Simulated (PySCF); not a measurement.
**From a computed spectrum to the compound**

A species of 5 atoms with charge 0 has these harmonic modes (PBE0, small Gaussian bases with core potentials, PySCF 2.14.0):

```tsv
cm⁻¹	km/mol	symmetry
15	39.5	a1
86	15.2	b1
96	10.8	a1
103	1.9	b2
106	0.0	a2
304	7.4	a1
311	125.9	b2
2276	46.1	b2
2276	1.1	a1
```

Problem. Which species is it, and in which structure?

Solution. Tm(CN)2 (singlet in the valence; each metal's 4f electrons, 13 of them, lie in its core potential, out of spins and levels):
```xyz
5

Tm    0.0000    0.0000   -0.1400
C     2.4212    0.0000    0.3801
N     3.5803    0.0000    0.5190
C    -2.4212    0.0000    0.3801
N    -3.5803    0.0000    0.5190
```
Ideal gas at 298.15 K and 1 bar: S = 387.8 J/(mol K), Cp = 88.1 J/(mol K), H − H(0 K) = 22.2 kJ/mol (rigid rotor, harmonic modes, spin degeneracy alone, that of the 4f electrons in the core included; the modes under 60 cm⁻¹ make these uncertain). An lcecp potential fixes the number of 4f electrons, so in runs with it no electron can move into or out of that shell.
 The answer isn't unique; the calculation gave this one.

Timing: the PySCF run behind this (5 atoms in its input) needed 34 s of wall time on 2 threads of Intel Xeon Platinum 8375C (Ice Lake). The host was shared, so the time is rough.
